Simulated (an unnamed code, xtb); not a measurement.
**Two structures of CH2FSi2**

We compare a, a doublet given by its coordinates, with b, a doublet given by its coordinates. Both are isolated molecules in the gas phase, relaxed with PBE0-D3(BJ)/def2-SVP.

a (Å):

```tsv
atom	x (Å)	y (Å)	z (Å)
C	1.3382	1.1415	0.0596
F	0.0162	1.6767	-2.5695
Si	0.2265	0.7226	-1.2610
Si	2.4749	-0.1229	-0.4320
H	1.1587	-0.4935	-1.7052
H	1.3562	1.9045	0.8380
```

Close contacts (Å): C1–Si3 1.78, C1–Si4 1.77, F2–Si3 1.63, Si3–Si4 2.54, C1–H6 1.09, Si3–H5 1.60, Si4–H5 1.87.

b (Å):

```json
{"atom": "C", "x (Å)": "1.6341", "y (Å)": "0.4163", "z (Å)": "-0.4953"}
{"atom": "F", "x (Å)": "-0.4697", "y (Å)": "1.3482", "z (Å)": "-1.3237"}
{"atom": "Si", "x (Å)": "0.4692", "y (Å)": "-0.2197", "z (Å)": "-1.8685"}
{"atom": "Si", "x (Å)": "1.2892", "y (Å)": "2.0843", "z (Å)": "-1.3593"}
{"atom": "H", "x (Å)": "1.2091", "y (Å)": "0.3429", "z (Å)": "0.5217"}
{"atom": "H", "x (Å)": "2.6734", "y (Å)": "0.0514", "z (Å)": "-0.5180"}
```

Close contacts (Å): C1–Si3 1.91, C1–Si4 1.91, F2–Si3 1.91, F2–Si4 1.91, Si3–Si4 2.50, C1–H5 1.10, C1–H6 1.10.

Q: Estimate which is lower in electronic energy at CCSD(T)/def2-SVP + ΔMP2/def2-TZVPP, and by roughly how much.

A: The CCSD(T)/def2-SVP + ΔMP2/def2-TZVPP calculation puts structure a lower, by 7.1 kcal/mol.

How the difference moves with the method:

```csv
level,geometry,E(b) − E(a) (kcal/mol),departure from the last row (kcal/mol),"job, with rough time for the two"
PBE0-D3(BJ)/def2-SVP,PBE0-D3(BJ)/def2-SVP,−0.5,−7.6,"optimisation, 2.6 min"
HF/def2-SVP,PBE0-D3(BJ)/def2-SVP,+2.2,−4.9,part of the CCSD(T) run
MP2/def2-SVP,PBE0-D3(BJ)/def2-SVP,+5.7,−1.4,part of the CCSD(T) run
CCSD(T)/def2-SVP,PBE0-D3(BJ)/def2-SVP,+2.2,−4.9,single point
CCSD(T)/def2-SVP + ΔMP2/def2-TZVPP,PBE0-D3(BJ)/def2-SVP,+7.1,,"single point, 47 s"
```

PBE0-D3(BJ)/def2-SVP puts the two in the other order. The largest departure from CCSD(T)/def2-SVP + ΔMP2/def2-TZVPP is that of PBE0-D3(BJ)/def2-SVP, 7.6 kcal/mol. Levels run at GFN2-xTB geometries aren't shown. The last row adds to CCSD(T) the change of the MP2 difference between the two basis sets, here +4.9 kcal/mol, a large step that makes the value less sure.

With harmonic frequencies from PBE0-D3(BJ)/def2-SVP (ideal gas, rigid rotor, one conformer each, 298.15 K, 1 atm): on the last row, ΔE + ΔZPE = +8.2, ΔH = +8.3, ΔG = +8.4 kcal/mol.

Open shells are spin-unrestricted. The correlated steps freeze 12 core orbitals. Mirror images aren't counted in ΔG. Codes used: unnamed code; the last row on 1 thread of Arm Neoverse V1 on a shared host.

Cost: 14 timed runs behind this (inputs of 6 atoms), on one thread of Arm Neoverse V1. The machines were shared, and the unnamed code was a development build.
